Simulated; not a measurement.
Values are calculated unless marked as measured or tabulated.
Exchange energies: the exact (Fock) value of the Kohn-Sham orbitals and density-functional approximations, as 100 (|E| - |E exact|)/|E exact|, negative where the magnitude is too small. Species: Mc [Rn] 5f14 6d10 7s2 7p3; Rh44+ 1s1; Zn [Ar] 3d10 4s2; He [He]; Ga2+ [Ar] 3d10 4s1. Level of theory: non-relativistic Kohn-Sham, r2SCAN, spin-polarised, spherical densities, point nucleus; meta-GGA in the generalised Kohn-Sham scheme (a radial shooting solver on a logarithmic mesh with Libxc functionals). Every spin shell is full or empty, so the densities are truly spherical. Functionals are evaluated on that one density, not self-consistently.

functional,Mc,Rh44+,Zn,He,Ga2+
exact (hartree),-620.501,-14.0606,-69.4940,-1.02091,-73.0498
LDA,-3.27,-14.23,-5.65,-13.71,-5.73
PBE,-0.37,-2.09,-0.06,-0.97,-0.23
PBEsol,-1.59,-6.33,-2.35,-5.47,-2.48
PW91,-0.01,-1.80,+0.38,-0.66,+0.20
PW86,-0.54,-0.36,+0.53,+0.95,+0.32
OPTX,+2.26,-0.61,+1.02,+0.22,+0.94
WC,-0.58,-4.04,-0.71,-3.08,-0.86
AM05,-3.13,-11.02,-5.12,-10.46,-5.20
B86b,-0.07,-1.15,+0.45,+0.01,+0.27
G96,+0.43,-0.41,+0.64,+0.47,+0.49
APBE,+0.13,-0.56,+0.85,+0.66,+0.66
revTPSS,-0.91,0.00,-0.42,+0.50,-0.58
SCAN,-0.08,0.00,+0.49,+0.59,+0.37
Tao-Mo,-0.86,0.00,-0.25,+0.79,-0.43
TASK,-1.62,0.00,-2.44,+0.59,-2.45

Time and hardware: 5 timed runs behind this took 0.07 to 0.51 s of wall time each (median 0.25 s), on one thread (processor not recorded).
